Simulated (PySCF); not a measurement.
Which level of theory gave which numbers?

Species: CH₈GeOSi.
SMILES: `CO[SiH2][GeH3]`

The closed-shell ground state was solved 4 times with PySCF (density fitting, gas phase), always with PBE0, in these basis sets: STO-3G, cc-pVDZ, def2-SVPD and def2-TZVPD. Isolated species at its PBE0-D3(BJ)/def2-SVP geometry (one conformer only). Relativistic effects, spin–orbit coupling among them, are left out although an element past zinc is present.

```
row  total energy (Eh)  HOMO (eV)  LUMO (eV)  dipole (D)
  P         -2483.7043      -8.10      -0.15        1.12
  Q         -2484.0978      -7.96       0.19        1.13
  R         -2484.1953      -8.09      -0.27        1.10
  S         -2455.3835      -3.97       5.98        0.87
```

Question: Which basis belongs to which row?

Answer: P = def2-SVPD, Q = cc-pVDZ, R = def2-TZVPD, S = STO-3G. From the lowest total energy up: def2-TZVPD (246 functions) 0 eV; cc-pVDZ (113 functions) +2.65 eV; def2-SVPD (169 functions) +13.36 eV; STO-3G (45 functions) +784.01 eV.

Conformer computed: `[CH3:1][O:2][SiH2:3][GeH3:4]`: C1–O2–Si3–Ge4 -178°.

Wall-clock times with 12 atoms in the input: PBE0/STO-3G NMR shielding, 3.8 s; PBE0/cc-pVDZ NMR shielding, 11 s; TDDFT PBE0/def2-TZVPD, 46 s; TDDFT PBE0/def2-SVPD, 2 min. They ran on one thread of Arm Neoverse V1 or Arm Neoverse V2. This isn't a like-for-like benchmark. The hosts were shared with other jobs, which can slow a run.
